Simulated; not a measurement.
## Which is lower?

The two ends of one reaction step of C₅H₁₁Al, singlet (PBE0-D4/def2-TZVP).

A:

```csv
atom,x (Å),y (Å),z (Å)
Al1,-0.5501,-0.7001,0.3503
C2,1.4638,1.8542,-0.9250
C3,-1.9238,-2.0824,0.5300
C4,0.6605,-0.3596,1.8546
C5,-0.4683,0.2709,-1.3372
C6,0.3606,1.2491,-1.7235
H7,1.3066,2.9316,-0.8058
H8,2.4217,1.7406,-1.4436
H9,1.5527,1.4074,0.0653
H10,-1.4749,-3.0531,0.7691
H11,-2.5321,-2.2101,-0.3690
H12,-2.6025,-1.8520,1.3593
H13,1.7075,-0.5262,1.5783
H14,0.5940,0.6767,2.2034
H15,0.4396,-1.0075,2.7072
H16,-1.2056,-0.0173,-2.0907
H17,0.2504,1.6774,-2.7229
```

B:

Al1  (-0.094, 0.055, 0.365)
C2  (0.099, 2.018, 0.283)
C3  (-1.912, -0.699, 0.319)
C4  (1.351, -0.984, 1.206)
C5  (0.441, -0.970, -1.934)
C6  (0.605, 0.199, -2.161)
H7  (-0.590, 2.494, -0.421)
H8  (1.115, 2.346, 0.043)
H9  (-0.134, 2.434, 1.271)
H10  (-2.420, -0.509, 1.272)
H11  (-1.928, -1.784, 0.170)
H12  (-2.532, -0.248, -0.462)
H13  (2.342, -0.672, 0.864)
H14  (1.333, -0.836, 2.293)
H15  (1.265, -2.062, 1.038)
H16  (0.306, -2.015, -1.771)
H17  (0.754, 1.232, -2.376)
(Å)

Computed with an electronic-structure code (basis: def2-TZVPP); correlated methods freeze the cores. B3LYP uses VWN-RPA correlation.

**Question.** Which structure is lower at CCSD(T), and by how much? (To be estimated.)

**Answer.** The calculation gives: A, by 132.2 kJ/mol (electronic energy, against the other). By their contacts, A is C₅H₁₁Al ([CH3][CH][CH][Al]([CH3])[CH3]) and B is a complex of C₃H₉Al ([CH3][Al]([CH3])[CH3]) + C₂H₂ (C#C).

All methods give the same order:

```
      method  E(B) − E(A) (kJ/mol)
       SPW92                 166.7
      PBE-D4                 148.0
     BLYP-D4                 133.6
   r2SCAN-D4                 143.9
      B97M-V                 149.7
     PBE0-D4                 155.1
    B3LYP-D4                 141.2
  r2SCAN0-D4                 150.4
    BHLYP-D4                 148.5
CAM-B3LYP-D4                 144.5
     wB97X-V                 145.3
     wB97M-V                 133.5
      B2PLYP                 136.9
    PBE-QIDH                 149.8
  RPA on PBE                 134.9
          HF                 144.4
         MP2                 127.1
        CCSD                 134.8
     CCSD(T)                 132.2
```

The T1 diagnostic stays at or below 0.011.

Labels in which every atom is bracketed show which atoms are joined, not bond orders.

For scale, one of the runs: CCSD(T)/def2-TZVPP, 351 basis functions, launched by `dft run in.yaml --threads 4 --pin off --events-out ev --progress --plain --max-ram 46080MiB --backend cuda --devices 0, --max-vram 37GiB`. Time: 6 s of wall clock on 4 CPU threads of an AMD EPYC 7R13 and a share of one NVIDIA H100; the host was shared. Peak host memory: 0.9 GiB.
